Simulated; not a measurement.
Results of a calculation; reference values are marked as such.
All-electron atom: B+ in [He] 2s2.

Code: a radial shooting solver on a logarithmic mesh with Libxc functionals. Model: Dirac Kohn-Sham, LDA (Slater exchange, Perdew-Wang correlation), spin-unpolarised, spherical densities, finite nucleus; Fermi nuclear charge, rms radius 2.406 fm.

Energy parts (hartree):
part                     energy
total                 -24.04481
kinetic                23.89943
electron-nucleus      -54.24102
Hartree                 9.56149
exchange-correlation   -3.26471

Orbitals (lengths in bohr, moments of r in powers of bohr):
orbital  occ.  eigenvalue (hartree)   <1/r>
1s1/2       2              -7.04572   4.619
2s1/2       2              -0.71333  0.8046
2p1/2       0              -0.49460  0.7124
2p3/2       0              -0.49442  0.7120
3s1/2       0              -0.15591  0.2649

The highest occupied level is 2s1/2 at -19.411 eV. For comparison, the ionisation energy in NIST's Atomic Spectra Database is 25.155 eV (measured). In exact Kohn-Sham theory the highest level is minus the ionisation energy, but local and semilocal functionals leave it too shallow, through self-interaction and a potential that decays too fast; potentials with the right tail come closer.

Time and hardware: the calculation behind this took 0.05 s of wall time on one thread (processor not recorded).
